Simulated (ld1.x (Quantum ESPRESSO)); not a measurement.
# LDA (PZ) PAW dataset for Es (Z = 99), scalar-relativistic all-electron reference.

- Element: einsteinium
- Generator: ld1.x (Quantum ESPRESSO) 7.5
- Type: PAW
- Functional: LDA (PZ)
- Relativity: scalar-relativistic
- Frozen core: [Xe] 4f14 5d10
- Valence charge: 21
- Reference configuration: 5f11 6s2 6p6 6d0 7s1.75 7p0.25
- Partial waves: 6s (bound): rcut 1.90, rcutus 2.10 bohr; 7s (bound): rcut 1.90, rcutus 2.10 bohr; 6p (bound): rcut 2.15, rcutus 2.75 bohr; 7p (bound): rcut 2.15, rcutus 2.75 bohr; 6d (bound, empty): rcut 2.15, rcutus 2.85 bohr; 6d channel at 0.65 Ry: rcut 2.15, rcutus 2.85 bohr; 5f (bound): rcut 1.30, rcutus 1.70 bohr; 5f channel at 0.85 Ry: rcut 1.30, rcutus 1.70 bohr
- Local potential: all-electron potential smoothed inside 2.25 bohr (lloc = -1)
- Core correction: Bessel-smoothed model core inside 1.10 bohr
- Augmentation charge: BESSEL, radius 1.45 bohr

Poles of the logarithmic derivatives, all-electron (AE) and pseudo (PS). s: poles at -4.3, 1.6 (AE) and -4.3, 1.6 (PS) Ry. p: poles at -1.7, 3.4 (AE) and -3.1, -1.7, 3.0 (PS) Ry. d: poles at 0.8 (AE) and 0.8 (PS) Ry. f: poles at -0.3, 3.5 (AE) and -0.3, 3.5 (PS) Ry. Test radius 3.12 bohr.

- Configuration tests: test run stopped at test 4 of 9 (negative rho)
- Lowest eigenvalue of the overlap operator: -0.28 (p channel); it is negative, so in a basis up to 400 Ry S is not positive definite and the file is unfit for use

The ghost test of this file was not conclusive. Its overlap operator is not positive definite in a basis up to 400 Ry (lowest eigenvalue p -0.28), so the file is unfit for use: the generalised eigenproblem breaks down once the basis is large enough, and its test numbers describe a broken file.

Timing: the calculation behind this took 3.1 s of wall time on one thread (processor not recorded).
